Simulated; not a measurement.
Species: Sn21+. Configuration: [Ar] 3d10 4d1 (not the ground configuration).

Calculated with a radial shooting solver on a logarithmic mesh with Libxc functionals: scalar-relativistic Kohn-Sham, LDA (Slater exchange, Perdew-Wang correlation), spin-polarised, spherical densities, finite nucleus; open shells are filled with parallel spins first (spin-orbit coupling, left out, can overturn this in heavy ions); Fermi nuclear charge, rms radius 4.6519 fm.

Energy parts (Ry):
| part | energy |
|---|---|
| total | -11951.35556 |
| kinetic | 12488.82073 |
| electron-nucleus | -27529.55747 |
| Hartree | 3366.53111 |
| exchange-correlation | -277.14993 |

Orbitals (lengths in bohr, moments of r in powers of bohr; r(90%) holds 90 % of the orbital's charge):
orbital,occ.,eigenvalue (Ry),<r^2>,r(90%)
1s up,1,-2176.037,0.001144,0.0522
1s down,1,-2176.036,0.001144,0.0522
2s up,1,-366.5520,0.01855,0.194
2s down,1,-366.5096,0.01855,0.194
2p up,3,-334.0311,0.01461,0.178
2p down,3,-333.9973,0.01461,0.178
3s up,1,-104.6178,0.1282,0.492
3s down,1,-104.5787,0.1281,0.491
3p up,3,-93.95024,0.1276,0.497
3p down,3,-93.90773,0.1274,0.497
3d up,5,-77.69227,0.1104,0.479
3d down,5,-77.64159,0.1101,0.479
4d up,1,-36.90772,0.6349,1.08
4d down,0,-36.53335,0.6333,1.08

The highest occupied level is 4d up at -502.16 eV. Spin moment in Bohr magnetons: 1. The spin density at the nucleus is -2.599 e/bohr^3 (1s -0.163, 2s -0.994, 3s -1.442).

Run time: the calculation behind this needed 0.17 s (wall time) on one thread (processor not recorded).
